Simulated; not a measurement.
The same isomerisation along the group F, Cl, I.

Gas-phase electronic energies from the program, PBE0-D4/def2-TZVP geometries. CCSD(T)/CBS adds triple-zeta CCSD(T) − MP2 to the extrapolated MP2 energy (def2 sets, frozen cores). This one scheme is used for every species. def2 core potentials past Kr. For I outer-core shells are correlated without core-valence functions, which leaves a few kJ/mol of doubt a bond. One conformer a species, not always the lowest.

**Question.** Order these by ΔE at CCSD(T)/CBS, lowest first. (An estimate is asked.)
A. `C=C(C)I` → `C=CCI`
B. `C=C(C)Cl` → `C=CCCl`
C. `C=C(C)F` → `C=CCF`

**Answer.** A (+3.1 kJ/mol), B (+15.4 kJ/mol), C (+27.3 kJ/mol).

Largest T1 diagnostic: 0.011, for `C=C(C)F`.

Wall times of runs on species here: PBE0-D4/def2-TZVP vibrational analysis (4 runs), 53 to 89 s each. They ran on 2 to 4 threads of various AMD EPYC and Arm Neoverse processors. Shared hosts; development build.
